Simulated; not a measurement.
Values are calculated unless marked as measured or tabulated.
The curium ion Cm4+, 92 electrons, occupied as [Rn] 5f6.

Code: a radial shooting solver on a logarithmic mesh with Libxc functionals. Model: Dirac Kohn-Sham, SOGGA, spin-unpolarised, spherical densities, finite nucleus; open shells are shared between the two j in proportion to 2j + 1; Fermi nuclear charge, rms radius 5.8153 fm.

Energy parts (eV):
total: -852486.52
kinetic: 1067847.83
electron-nucleus: -2218519.09
Hartree: 312021.44
exchange-correlation: -13836.71

Orbitals (lengths in bohr, moments of r in powers of bohr; r(max) is where P^2 peaks):
orbital     occ.  eigenvalue (eV)       <r^4>    r(max)  small-component weight
1s1/2          2        -128362.1   1.562e-07  0.007514                1.41e-01
2s1/2          2        -24406.27  0.00002071   0.04548                3.34e-02
2p1/2          2        -23603.05  0.00001165   0.03202                3.37e-02
2p3/2          4        -18866.49  0.00002369   0.04148                2.79e-02
3s1/2          2        -6278.309   0.0007350    0.1286                1.16e-02
3p1/2          2        -5904.841   0.0006167    0.1187                1.15e-02
3p3/2          4        -4801.385    0.001033    0.1374                9.84e-03
3d3/2          4        -4206.476   0.0006463    0.1052                9.74e-03
3d5/2          6        -3988.052   0.0007471    0.1102                9.33e-03
4s1/2          2        -1671.713     0.01459    0.2856                4.26e-03
4p1/2          2        -1499.791     0.01466    0.2810                4.17e-03
4p3/2          4        -1205.814     0.02329    0.3168                3.52e-03
4d3/2          4        -931.5744     0.02381    0.3038                3.30e-03
4d5/2          6        -878.2892     0.02697    0.3139                3.15e-03
4f5/2          6        -517.1072     0.02667    0.2641                2.81e-03
4f7/2          8        -502.7170     0.02831    0.2685                2.75e-03
5s1/2          2        -412.3677      0.2482    0.5865                1.43e-03
5p1/2          2        -343.0906      0.2910    0.6003                1.34e-03
5p3/2          4        -269.6006      0.4659    0.6729                1.10e-03
5d3/2          4        -167.4923      0.7412    0.7184                8.99e-04
5d5/2          6        -156.4627      0.8502    0.7415                8.48e-04
6s1/2          2         -94.2577       5.410     1.227                3.66e-04
6p1/2          2         -73.0388       8.073     1.324                3.03e-04
6p3/2          4         -59.9294       13.66     1.509                2.34e-04
5f5/2    2.57143         -46.6207       4.393    0.9005                4.54e-04
5f7/2    3.42857         -45.0884       4.828    0.9173                4.36e-04

The highest occupied level is 5f7/2 at -45.088 eV. Summed over all electrons, <r^2> = 46.17 bohr^2, which gives a Langevin (diamagnetic) susceptibility term of -36.6 x 10^-6 cm^3/mol. For comparison, the ionisation energy in NIST's Atomic Spectra Database is 51 eV (theoretical). In exact Kohn-Sham theory the highest level is minus the ionisation energy, but local and semilocal functionals leave it too shallow, through self-interaction and a potential that decays too fast; potentials with the right tail come closer. The density falls to 0.001 e/bohr^3 at r = 3.30 bohr.

Beside tabulated values, note that spin-unpolarised runs miss the spin-polarisation part of the exchange energy of open shells.

Time and hardware: the calculation behind this needed 0.26 s on one thread (processor not recorded).
